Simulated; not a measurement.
The numbers below are computed, except where a source is named.
Species: the indium ion In2+. Configuration: [Kr] 4d9.75 5s1 6s0.25 (fractional occupations, a model configuration). Level of theory: Dirac Kohn-Sham, PBEsol, spin-unpolarised, spherical densities, finite nucleus; open shells are shared between the two j in proportion to 2j + 1; Fermi nuclear charge, rms radius 4.6156 fm (a radial shooting solver on a logarithmic mesh with Libxc functionals).

Spin-orbit splittings of the eigenvalues, e(l+1/2) - e(l-1/2), with zeta = 2 splitting/(2l+1) and mean radii in bohr:

shell,occ.,splitting (eV),zeta (eV),<r> j=l-1/2,<r> j=l+1/2
2p,6,210.7,140.5,0.1085,0.1138
3p,6,38.06,25.37,0.3396,0.3507
3d,10,7.801,3.120,0.3224,0.3259
4p,6,6.699,4.466,0.8994,0.9295
4d,9.75,0.8896,0.3559,1.146,1.161

The run behind this took 0.17 s of wall time on one thread (processor not recorded).
